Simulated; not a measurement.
Reactions of CH$_{7}$AsSi (`[SiH3]C[AsH2]`).

Isolated molecules relaxed with PBE0-D4/def2-TZVP; ΔE leaves out vibrations. CBS: MP2 limit from def2 TZ/QZ plus the TZ coupled-cluster correction, frozen cores. This one scheme is used for every species. DFT in def2-TZVPP. No spin–orbit coupling; open shells (•) take unrestricted orbitals. For As, Se outer-core shells are correlated without core-valence functions, which leaves a few kJ/mol of doubt a bond. Scalar relativity is left out up to krypton. Each species was taken in one conformer, which may not be the lowest.

```tsv
reaction	CCSD(T)/CBS(def2) (kJ/mol)
`[SiH3]C[AsH2]` → `[AsH2]`• + `[CH2][SiH3]`•	?
`[SiH3]C[AsH2]` + CH₃OH → `CO[AsH2]` + `C[SiH3]`	-3
`[SiH3]C[AsH2]` + `CC1(F)[SiH2][Se]1` → `C[AsH]C[SiH3]` + `FC1[SiH2][Se]1`	6
`[SiH3]C[AsH2]` → `[SiH3][AsH2]` + `[CH2]` (triplet)	418
`[SiH3]C[AsH2]` + `[OH][Al]1[CH2][CH]1F` → `F[CH]1[CH2][Al]1[SiH3]` + `OC[AsH2]`	219
`[SiH3]C[AsH2]` + CH₃NH₂ → `CNC[AsH2]` + SiH₄	70
`[SiH3]C[AsH2]` + `OCF` → `FCOC[SiH3]` + `[AsH3]`	?
`[SiH3]C[AsH2]` + `O[Si]O[SiH3]` → `[SiH3]C[AsH][SiH3]` + `O[Si]O`	69
`[SiH3]C[AsH2]` + H₂O → `OC[AsH2]` + SiH₄	?
`[SiH3]C[AsH2]` + `C=CBC[SiH3]` → `[SiH3]CB[AsH2]` + `C=CC[SiH3]`	3
```

(1) Fill in the missing values. (Best estimate.)

Largest T1 diagnostic: 0.015, for `O[Si]O`.

## Answers

(1) Computed: `[SiH3]C[AsH2]` → `[AsH2]`• + `[CH2][SiH3]`•: +286.0 kJ/mol; `[SiH3]C[AsH2]` + `OCF` → `FCOC[SiH3]` + `[AsH3]`: +77.5 kJ/mol; `[SiH3]C[AsH2]` + H₂O → `OC[AsH2]` + SiH₄: +109.7 kJ/mol.

Wall-clock times of runs on species here (3 to 14 atoms): PBE0-D4/def2-TZVPP single point (27 runs), 0.2 to 7 s each on 2 to 4 threads; CCSD(T)/def2-TZVPP single point (27 runs), 0.3 s to 6.6 min each on 2 to 4 threads, plus one NVIDIA H100 GPU for one of the runs. They ran on various AMD EPYC, Arm Neoverse and Intel Xeon processors (where recorded). Some hosts and some GPUs were shared, and the program was a development build.
